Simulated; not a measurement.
Results at the PBE0-D4/def2-TZVP geometry: HOMO–LUMO gap (PBE/def2-TZVPP) 4.48 eV; LUMO energy (PBE/def2-TZVPP) -1.84 eV; HOMO energy (PBE/def2-TZVPP) -6.33 eV.

Which molecule gave them?
A. `[OH][Ge]1([F])[CH2][S]1`
B. `[F][GeH]1[O]C[S]1`
C. `C#CC[SeH]`
D. `F[C]1(S)[O][GeH2]1`

B. The others give `[OH][Ge]1([F])[CH2][S]1`: 4.01, -2.19, -6.20; `C#CC[SeH]`: 4.26, -1.29, -5.55; `F[C]1(S)[O][GeH2]1`: 3.56, -2.28, -5.84.

Wall time of a run on species here: PBE0-D4/def2-TZVP vibrational analysis, 2.4 min. It ran on 2 threads of Arm Neoverse V1. Shared host; development build.
